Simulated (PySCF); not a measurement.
Members of one series of related molecules.

All values: PBE0/pcSseg-1 (PySCF) at GFN2-xTB geometries, gas phase, one conformer each.

Problem. Rank by the lowest Hirshfeld charge on any atom, highest value first.
A. `CC(C)[C@@H]([SiH3])C(N)=O`
B. `CC(C)[C@H]([SiH3])C(=O)CC#N`
C. `CC(C)[C@H]([SiH3])C=O`
D. `C=NC(=O)[C@@H]([SiH3])C(C)C`
E. `CC(C)[C@@H]([SiH3])C(=O)C(F)F`

Solution. E (-0.201 e), B (-0.213 e), C (-0.237 e), D (-0.263 e), A (-0.290 e).

Problem. Rank by the lowest IAO charge on any atom, lowest value first.
A. `C=NC(=O)[C@@H]([SiH3])C(C)C`
B. `CC(C)[C@@H]([SiH3])C(N)=O`
C. `CC(C)[C@@H]([SiH3])C(=O)C(F)F`

Solution. B (-0.514 e), A (-0.467 e), C (-0.422 e).

All values together:

```csv
SMILES,change,formula,μ (D),HOMO (eV),LUMO (eV),lowest IAO charge (e),highest IAO charge (e),lowest Hirshfeld charge (e),highest Hirshfeld charge (e)
CC(C)[C@H]([SiH3])C=O,parent,C5H12OSi,3.09,-7.24,-0.79,-0.417 (C),+0.596 (Si),-0.237 (O),+0.324 (Si)
CC(C)[C@@H]([SiH3])C(=O)C(F)F,H on C replaced by CHF2,C6H12F2OSi,1.37,-7.61,-1.43,-0.422 (C),+0.606 (Si),-0.201 (O),+0.320 (Si)
C=NC(=O)[C@@H]([SiH3])C(C)C,H on C replaced by N=CH2,C6H13NOSi,3.24,-7.30,-1.05,-0.467 (O),+0.597 (Si),-0.263 (O),+0.310 (Si)
CC(C)[C@@H]([SiH3])C(N)=O,H on C replaced by NH2,C5H13NOSi,3.38,-7.29,0.49,-0.514 (N/O),+0.600 (Si),-0.290 (O),+0.310 (Si)
CC(C)[C@H]([SiH3])C(=O)CC#N,H on C replaced by CH2CN,C7H13NOSi,2.93,-7.67,-1.26,-0.422 (C),+0.602 (Si),-0.213 (N),+0.319 (Si)
```

Conformers: `[CH3:1][CH:2]([CH3:3])[C@H:4]([SiH3:5])[CH:6]=[O:7]` with C1–C2–C4–Si5 -178°, C2–C4–C6–O7 -149°; `[CH3:1][CH:2]([CH3:3])[C@@H:4]([SiH3:5])[C:6](=[O:7])[CH:8]([F:9])[F:10]` with C1–C2–C4–Si5 -56°, C2–C4–C6–O7 -44°, C4–C6–C8–F9 -61°; `[CH2:1]=[N:2][C:3](=[O:4])[C@@H:5]([SiH3:6])[CH:7]([CH3:8])[CH3:9]` with C1–N2–C3–O4 91°, N2–C3–C5–Si6 112°, C3–C5–C7–C8 66°; `[CH3:1][CH:2]([CH3:3])[C@@H:4]([SiH3:5])[C:6]([NH2:7])=[O:8]` with C1–C2–C4–Si5 55°, C2–C4–C6–N7 138°, C4–C6–N7–H 177° and -2°; `[CH3:1][CH:2]([CH3:3])[C@H:4]([SiH3:5])[C:6](=[O:7])[CH2:8][C:9]#[N:10]` with C1–C2–C4–Si5 180°, C2–C4–C6–O7 54°, C4–C6–C8–C9 -48°.

Problem. Give the shifts from the parent, `CC(C)[C@H]([SiH3])C=O`.

Solution. 
```tsv
SMILES	change in μ (D)	change in HOMO (eV)	change in LUMO (eV)
CC(C)[C@@H]([SiH3])C(=O)C(F)F	-1.72	-0.37	-0.64
C=NC(=O)[C@@H]([SiH3])C(C)C	+0.15	-0.06	-0.26
CC(C)[C@@H]([SiH3])C(N)=O	+0.29	-0.05	+1.28
CC(C)[C@H]([SiH3])C(=O)CC#N	-0.16	-0.43	-0.47
```

Time and hardware: 5 timed runs behind this (PBE0/pcSseg-1 NMR shielding; inputs of 19 to 23 atoms) needed 28 to 72 s of wall time each (median 59 s), on one thread of Arm Neoverse V1 or Arm Neoverse V2. The hosts were shared with other jobs, which can slow a run.
